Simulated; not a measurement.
The numbers below are computed, except where a source is named.
Hs II, 107 electrons, occupied as [Rn] 5f14 6d4 7s2 7d1 (not the ground configuration).

Code: a radial shooting solver on a logarithmic mesh with Libxc functionals. Model: scalar-relativistic Kohn-Sham, PBE, spin-unpolarised, spherical densities, finite nucleus; Fermi nuclear charge, rms radius 5.97 fm (estimated from 0.836 A^(1/3) + 0.57 fm).

Energy parts (hartree):
total: -42524.2954
kinetic: 54614.5863
electron-nucleus: -111774.1748
Hartree: 15270.9976
exchange-correlation: -635.7046

Orbitals (lengths in bohr, moments of r in powers of bohr; <r^-3> diverges for s and p1/2; r(max) is where P^2 peaks):
orbital,occ.,eigenvalue (hartree),r(max),<r^-3>
1s,2,-6399.586,0.005804,-
2s,2,-1280.119,0.03683,-
2p,6,-986.5315,0.03347,97440
3s,2,-339.8054,0.1060,-
3p,6,-261.0109,0.1133,25240
3d,10,-209.3223,0.09360,2337
4s,2,-95.26067,0.2348,-
4p,6,-69.71922,0.2598,7201
4d,10,-50.02821,0.2623,625.6
4f,14,-31.18579,0.2220,146.4
5s,2,-24.05819,0.4707,-
5p,6,-15.66376,0.5347,1989
5d,10,-8.63748,0.5903,149.9
5f,14,-2.19364,0.6694,23.42
6s,2,-4.45751,0.9524,-
6p,6,-2.33104,1.157,359.5
6d,4,-0.71955,1.545,14.91
7s,2,-0.73448,2.215,-
7d,1,-0.14591,5.626,1.033

The highest occupied level is 7d at -3.971 eV. The density falls to 0.001 e/bohr^3 at r = 4.56 bohr. Summed over all electrons, <r^2> = 107.6 bohr^2, which gives a Langevin (diamagnetic) susceptibility term of -85.2 x 10^-6 cm^3/mol.

The calculation behind this took 0.19 s of wall time on one thread (processor not recorded).
